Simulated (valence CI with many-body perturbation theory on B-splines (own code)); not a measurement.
**Ra83+: calculated level list**

Level of theory: valence CI with perturbative core correlation (CI+MBPT): three valence electrons over a frozen Dirac-Fock core [He], radial functions for each j: 11 s, 11 p, 10 d, 8 f, 5 g, 2 h, with the one-electron correlation potential Σ1 (screened to all orders), the two-electron term Σ2, the three-electron term Σ3, Breit, model QED; selected single and double excitations, second order for the rest, scaled by the run's own slope (own B-spline code, finite nucleus).

No measured spectrum was set against this ion. As an estimate, large intervals hold to a few tenths of a per cent, small ones and those within an open d or f shell to about a per cent.

Levels 46 to 90 of 216, with energies above the lowest level, (2s^2 2p1/2) J=1/2. "Leading %" is the weight of the configuration and term that name the level; weights of strongly mixed levels are sums over their largest components and can fall short. In the jj column 3d3/2^4 stands for four electrons in 3d with j = 3/2.

```tsv
No.	Configuration	Term	J	E (× 10³ cm⁻¹)	Leading %	Second component	Leading jj
46	2s 2p 3s	2P°	1/2	159810	90	10 % 2s 2p 3s 4P°	2s 2p3/2 3s (100 %)
47	2s 2p 3p	2D	5/2	159860	44	38 % 2s 2p 3p 4D	2s 2p3/2 3p1/2 (100 %)
48	2s 2p 3p	4P	3/2	159860	45	27 % 2s 2p 3p 4S	2s 2p3/2 3p1/2 (100 %)
49	2s 2p 3s	2P°	3/2	159890	82	18 % 2s 2p 3s 4P°	2s 2p3/2 3s (100 %)
50	2s 2p 3p	2P	1/2	160760	46	22 % 2s 2p 3p 2S	2s 2p3/2 3p1/2 (99 %)
51	2s 2p 3p	2D	3/2	160770	61	20 % 2s 2p 3p 2P	2s 2p3/2 3p1/2 (99 %)
52	2p2 3s	4P	3/2	161940	88	10 % 2p2 3s 2P	2p1/2 2p3/2 3s (100 %)
53	2p2 3s	2P	1/2	162050	66	33 % 2p2 3s 4P	2p1/2 2p3/2 3s (99 %)
54	2p2 3s	2D	5/2	162080	66	34 % 2p2 3s 4P	2p1/2 2p3/2 3s (100 %)
55	2p2 3s	2D	3/2	162170	64	34 % 2p2 3s 2P	2p1/2 2p3/2 3s (100 %)
56	2p2 3p	4P°	1/2	162640	49	28 % 2p2 3p 4D°	2p1/2 2p3/2 3p1/2 (100 %)
57	2p2 3p	4D°	3/2	162680	54	23 % 2p2 3p 2D°	2p1/2 2p3/2 3p1/2 (100 %)
58	2p2 3p	2F°	5/2	162770	51	30 % 2p2 3p 2D°	2p1/2 2p3/2 3p1/2 (100 %)
59	2p2 3p	2P°	3/2	163310	44	24 % 2p2 3p 2D°	2p1/2 2p3/2 3p1/2 (99 %)
60	2s 2p 3p	4D	7/2	167470	100		2s 2p3/2 3p3/2 (100 %)
61	2s 2p 3p	2P	3/2	167590	55	32 % 2s 2p 3p 4S	2s 2p3/2 3p3/2 (100 %)
62	2s 2p 3p	4P	5/2	167780	53	42 % 2s 2p 3p 2D	2s 2p3/2 3p3/2 (100 %)
63	2s 2p 3p	2S	1/2	167840	47	39 % 2s 2p 3p 2P	2s 2p3/2 3p3/2 (100 %)
64	2s 2p 3d	4D°	5/2	168190	43	22 % 2s 2p 3d 2D°	2s 2p3/2 3d3/2 (100 %)
65	2s 2p 3d	4D°	3/2	168250	43	39 % 2s 2p 3d 4P°	2s 2p3/2 3d3/2 (100 %)
66	2s 2p 3d	2F°	7/2	168270	46	44 % 2s 2p 3d 4F°	2s 2p3/2 3d3/2 (99 %)
67	2s 2p 3d	4P°	1/2	168320	82	16 % 2s 2p 3d 4D°	2s 2p3/2 3d3/2 (100 %)
68	2s 2p 3p	2D	5/2	168480	71	17 % 2s 2p 3p 4D	2s 2p3/2 3p3/2 (100 %)
69	2s 2p 3p	2P	3/2	168680	57	29 % 2s 2p 3p 2D	2s 2p3/2 3p3/2 (100 %)
70	2s 2p 3p	2S	1/2	168720	59	20 % 2s 2p 3p 2P	2s 2p3/2 3p3/2 (100 %)
71	2s 2p 3d	2D°	3/2	169120	62	13 % 2s 2p 3d 4F°	2s 2p3/2 3d3/2 (98 %)
72	2s 2p 3d	2F°	5/2	169160	68	15 % 2s 2p 3d 4F°	2s 2p3/2 3d3/2 (100 %)
73	2s 2p 3d	2P°	1/2	169260	72	23 % 2s 2p 3d 4D°	2s 2p3/2 3d3/2 (99 %)
74	2s 2p 3d	4F°	9/2	169970	100		2s 2p3/2 3d5/2 (100 %)
75	2s 2p 3d	2D°	5/2	170210	41	32 % 2s 2p 3d 4P°	2s 2p3/2 3d5/2 (97 %)
76	2s 2p 3d	4D°	7/2	170260	51	38 % 2s 2p 3d 2F°	2s 2p3/2 3d5/2 (95 %)
77	2s 2p 3d	2D°	3/2	170330	34	32 % 2s 2p 3d 2P°	2s 2p3/2 3d5/2 (85 %)
78	2s 2p 3d	2P°	1/2	170470	44	14 % 2p2 3p 4P°	2s 2p3/2 3d5/2 (52 %)
79	2p2 3p	4D°	5/2	170520	50	35 % 2p2 3p 4P°	2p1/2 2p3/2 3p3/2 (98 %)
80	2p2 3p	2F°	7/2	170630	60	31 % 2p2 3p 4D°	2p1/2 2p3/2 3p3/2 (90 %)
81	2s 2p 3d	2P°	1/2	170640	37	15 % 2p2 3p 2S°	2p1/2 2p3/2 3p3/2 (54 %)
82	2p2 3p	2D°	3/2	170650	45	17 % 2p2 3p 2P°	2p1/2 2p3/2 3p3/2 (87 %)
83	2p2 3p	4S°	3/2	170870	35	28 % 2p2 3p 2D°	2p1/2 2p3/2 3p3/2 (99 %)
84	2p2 3p	2D°	5/2	170930	61	14 % 2p2 3p 2F°	2p1/2 2p3/2 3p3/2 (91 %)
85	2s 2p 3d	2F°	7/2	171040	70	14 % 2s 2p 3d 4F°	2s 2p3/2 3d5/2 (94 %)
86	2p2 3d	4F	5/2	171110	51	39 % 2p2 3d 2F	2p1/2 2p3/2 3d3/2 (100 %)
87	2p2 3d	4F	3/2	171110	43	25 % 2p2 3d 2P	2p1/2 2p3/2 3d3/2 (100 %)
88	2p2 3d	4D	1/2	171190	78	15 % 2p2 3d 2P	2p1/2 2p3/2 3d3/2 (100 %)
89	2s 2p 3d	2D°	5/2	171210	57	22 % 2s 2p 3d 2F°	2s 2p3/2 3d5/2 (92 %)
90	2p2 3p	2P°	1/2	171210	86	8 % 2p2 3p 4D°	2p1/2 2p3/2 3p3/2 (98 %)
```

Time and hardware: a run of the calculation behind this needed 1.7 min (wall time) on one thread of Arm Neoverse V2. The host was shared with other jobs.
